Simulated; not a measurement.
Results of a calculation; reference values are marked as such.
Problem. These are the eigenvalues of the occupied orbitals of an atom or ion with whole-number occupations (eV). Level of theory: Dirac Kohn-Sham, exchange-only PBE, spin-unpolarised, spherical densities, finite nucleus; Fermi nuclear charge, rms radius of each element as measured or else 0.836 A^(1/3) + 0.57 fm (a radial shooting solver on a logarithmic mesh with Libxc functionals).

| orbital | eigenvalue |
|---|---|
| 1s1/2 | -101091.5 |
| 2s1/2 | -20615.97 |
| 2p1/2 | -19954.99 |
| 2p3/2 | -17199.05 |
| 3s1/2 | -6995.604 |
| 3p1/2 | -6702.187 |
| 3p3/2 | -6056.737 |
| 3d3/2 | -5590.855 |
| 3d5/2 | -5453.977 |
| 4s1/2 | -3325.440 |
| 4p1/2 | -3196.199 |
| 4p3/2 | -2981.080 |

Which element is it, and in what charge state? The configuration may be excited. Open shells, if any, fill j = l - 1/2 first.

Solution. Z = 86, radon, charge +51: Rn51+ in [Ar] 3d10 4s2 4p5. The list shows which subshells hold electrons but not how many an open one holds; the 1s level, -3715 hartree, gives Z - s = 86.2 by -(Z - s)^2/2, which with screening and relativity narrows Z to a few neighbours, and the depths of the outer levels then fix element, charge and occupations together.

Cost: the calculation behind this took 0.07 s of wall time on one thread (processor not recorded).
